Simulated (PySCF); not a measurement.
Below is a simulated gas-phase Si 2p photoelectron spectrum of `C[Si@H]1C[Si@@H](CCl)C1`.

Every computed line was given a Gaussian of 0.6 eV full width at half maximum and an area set by the number of equivalent atoms (split 2:1 within a doublet); the highest printed point is 100. Method: PySCF 2.14.0, delta-SCF UKS SCAN, pcX-2 on the ionised atom, pcseg-1 elsewhere, spin-free X2C.

binding energy (eV), intensity and a bar:
```
    105.4          0 
    105.5          1 
    105.6          2 #
    105.7          6 ##
    105.8         13 ####
    105.9         26 ########
    106.0         45 ##############
    106.1         68 ####################
    106.2         89 ###########################
    106.3        100 ##############################
    106.4         99 ##############################
    106.5         89 ###########################
    106.6         76 #######################
    106.7         65 ####################
    106.8         60 ##################
    106.9         57 #################
    107.0         51 ###############
    107.1         42 #############
    107.2         31 #########
    107.3         19 ######
    107.4         11 ###
    107.5          5 #
    107.6          2 #
    107.7          1 
    107.8          0
```

Q: How many maxima does the curve show, and how many computed lines lie under it?

A: The curve has 1 maximum (at 106.3 eV). Under it lie 4 lines from 2 inequivalent silicon sites, each drawn as a 2p3/2, 2p1/2 pair. At this width some lines have no maximum of their own.

Q: Decompose the envelope and assign each component. Numbering: `[CH3:1][Si@H:2]1[CH2:3][Si@@H:4]([CH2:5][Cl:6])[CH2:7]1`.

A: 
| position (eV) | relative area | line | atoms | environment |
| --- | --- | --- | --- | --- |
| 106.27 | 0.67 | Si 2p3/2 | Si2 | SiH silicon |
| 106.37 | 0.67 | Si 2p3/2 | Si4 | SiH silicon |
| 106.90 | 0.33 | Si 2p1/2 | Si2 | SiH silicon |
| 107.00 | 0.33 | Si 2p1/2 | Si4 | SiH silicon |

The 2 Si 2p3/2 values lie within 0.10 eV of each other.

Shake-up satellites, vibrational structure and lifetime widths aren't simulated. Spin–orbit and ligand-field terms were added within each 2p shell after the spin-free SCF. 2p1/2 minus 2p3/2 (ligand field included): Si 0.62 eV. The structure is a single PBE0-D3(BJ)/def2-SVP conformer in the gas phase; no vibrational or solvent corrections.

Shape of the structure used: `[CH3:1][Si@H:2]1[CH2:3][Si@@H:4]([CH2:5][Cl:6])[CH2:7]1`: C3–Si4–C5–Cl6 -65°.

The PySCF run behind this (18 atoms in its input) took 95 s (wall time) on one thread of Arm Neoverse V2, with a peak memory of 0.85 GiB. The host was shared with other jobs.
